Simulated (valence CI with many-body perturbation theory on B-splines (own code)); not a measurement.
## Hs⁷⁷⁺: fill in the table

Calculated by relativistic CI+MBPT: three valence electrons over a frozen Dirac-Fock core [Ar] 3d10, a basis of 11 s, 11 p, 9 d, 7 f, 5 g, 2 h, 1 i functions for each j, with the one-electron correlation potential Σ1 (screened to all orders), the two-electron term Σ2, the three-electron term Σ3, Breit, model QED; selected single and double excitations, second order for the rest (own B-spline code, finite nucleus).

No measured spectrum was set against this ion. As an estimate, large intervals hold to a few tenths of a per cent, small ones and those within an open d or f shell to about a per cent.

```csv
Level,E (eV)
(4s^2 4p1/2) J=1/2,0.0
(4s 4p1/2^2) J=1/2,?
(4s^2 4p3/2) J=3/2,777.6
(4s 4p1/2 4p3/2) J=3/2 [a],951.5
(4s 4p1/2 4p3/2) J=5/2,967.0
(4s 4p1/2 4p3/2) J=3/2 [b],985.8
(4s 4p1/2 4p3/2) J=1/2,988.9
(4s^2 4d3/2) J=3/2,1069.9
(4p1/2^2 4p3/2) J=3/2,1184.0
(4s^2 4d5/2) J=5/2,1211.2
(4s 4p1/2 4d3/2) J=3/2 [a],?
(4s 4p1/2 4d3/2) J=5/2,?
(4s 4p1/2 4d3/2) J=1/2,1266.0
(4s 4p1/2 4d3/2) J=3/2 [b],?
(4s 4p1/2 4d5/2) J=5/2 [a],?
(4s 4p1/2 4d5/2) J=7/2,?
(4s 4p1/2 4d5/2) J=5/2 [b],1409.0
(4s 4p1/2 4d5/2) J=3/2,1411.5
(4p1/2^2 4d3/2) J=3/2,1455.9
(4s^2 4f5/2) J=5/2,1503.2
```

Levels are named by their leading jj configuration (3d3/2^4 stands for four electrons in 3d with j = 3/2), which in mixed levels can hold well under half, so a name can repeat and another be missing. Letters in brackets count levels of one name in rising energy.

(1) The levels stand in rising order. What does the calculation give for the missing energies?

## Answers

(1) (4s 4p1/2^2) J=1/2 199.2; (4s 4p1/2 4d3/2) J=3/2 [a] 1228.7; (4s 4p1/2 4d3/2) J=5/2 1243.8; (4s 4p1/2 4d3/2) J=3/2 [b] 1270.9; (4s 4p1/2 4d5/2) J=5/2 [a] 1386.8; (4s 4p1/2 4d5/2) J=7/2 1399.3.

Cost: the calculation behind this took 1.9 min of wall time on one thread of Arm Neoverse V1. The host was shared, so the time is rough.
